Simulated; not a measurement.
Reactions of `[OH][Ga]([OH])[O][SiH3]`.

Calculated with an electronic-structure code (gas phase, PBE0-D4/def2-TZVP geometries, no zero-point term in ΔE). CCSD(T)/CBS adds triple-zeta CCSD(T) − MP2 to the extrapolated MP2 energy (def2 sets, frozen cores). DFT in def2-TZVPP. For As, Br, Ga, Se outer-core shells are correlated without core-valence functions, which leaves a few kJ/mol of doubt a bond. Scalar relativity is left out up to krypton. One conformer a species, not always the lowest.

```
                                                                                   reaction  ωB97M-V (kJ/mol)  MP2/CBS(def2) (kJ/mol)  PBE0-D4 (kJ/mol)  CCSD(T)/CBS(def2) (kJ/mol)
                       `[OH][Ga]([OH])[O][SiH3]` + `BCB` → `[OH][GaH][OH]` + `BC(B)O[SiH3]`               158                     178               156                         170
                         `[OH][Ga]([OH])[O][SiH3]` + H₂Se → `[OH][Ga]([OH])[SeH]` + silanol               -33                     -35               -40                         -32
`[OH][Ga]([OH])[O][SiH3]` + `C1[SiH2][AsH]1` → `[SiH3][As]1C[SiH2]1` + `[OH][Ga]([OH])[OH]`                59                      53                46                          57
             `[OH][Ga]([OH])[O][SiH3]` + `CC[Si]O` → `[OH][Ga]([OH])[OH]` + `CC[Si]O[SiH3]`                 6                       5                 6                           5
              `[OH][Ga]([OH])[O][SiH3]` + `COC(C)C` → `C[O][Ga]([OH])[OH]` + `CC(C)O[SiH3]`                31                      32                30                          31
           `[OH][Ga]([OH])[O][SiH3]` + `[SiH3]Br` → `[SiH3][SiH2]Br` + `[OH][Ga]([OH])[OH]`                98                     102                79                          96
```

Largest T1 diagnostic: 0.015, for `[OH][GaH][OH]`.

Wall times of runs on species here (3 to 15 atoms): PBE0-D4/def2-TZVPP single point (17 runs), 0.56 to 5.5 s each on 2 to 4 threads; PBE0-D4/def2-TZVP vibrational analysis (14 runs), 4.5 s to 4.1 min each on 2 to 4 threads, plus one NVIDIA H100 GPU for one of the runs. They ran on various AMD EPYC and Arm Neoverse processors (where recorded). Some hosts and some GPUs were shared with other jobs. The program was a development build.
